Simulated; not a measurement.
Someone proposes this structure and relaxes it. TiH(OH)3, start shape: square planar, trans H/O, O/O.

```xyz
8

Ti     0.0000    -0.3836     0.1099
O      2.3025    -0.3836     0.1099
H      2.7125    -0.3836     0.9890
O      0.0000     1.9189     0.1099
H      0.0000     2.3288    -0.7692
O     -2.3025    -0.3836     0.1099
H     -2.7125    -0.3836    -0.7692
H      0.0000    -2.3296     0.1099
```
Charge 0, spin multiplicity 1.

Q: Does this structure survive relaxation with PBE/def2-TZVP, restricted, and what comes out?

A: After 22 energy evaluations the energy has fallen by 671.6 kJ/mol and the intended bonds are there, in a shape that is four-coordinate with largest angles of 118° and 115°. The end point (C1): minimum.

Final geometry:
Bonds (Å): Ti1–O2 1.812, Ti1–O4 1.789, Ti1–O6 1.806, Ti1–H8 1.712, O2–H3 0.971, O4–H5 0.966, O6–H7 0.969; angles (°): O2–Ti1–O4 115.0, O2–Ti1–O6 111.2, O2–Ti1–H8 104.8, O4–Ti1–O6 118.3, O4–Ti1–H8 102.1, O6–Ti1–H8 103.2, Ti1–O2–H3 128.4, Ti1–O4–H5 151.8, Ti1–O6–H7 134.4.

Another start of this set ends 5.32 kJ/mol lower at this level (four-coordinate with largest angles of 114° and 114°; that end against this one: sorted bond angles differing by up to 18°; H–O–Ti–O torsions 9/144° against 17/23/32/154/157/168°; C3). Bonds are judged by distance (1.2 times the sum of covalent radii, 1.32 for bridging hydrogen, 1.5 where pieces are held stiffly; atoms across a flat four-ring of two O, N, S or halogen bridges, and doubly bridged s-block atoms, are not joined).

The first relaxation and Hessian took roughly 5 core-minutes.
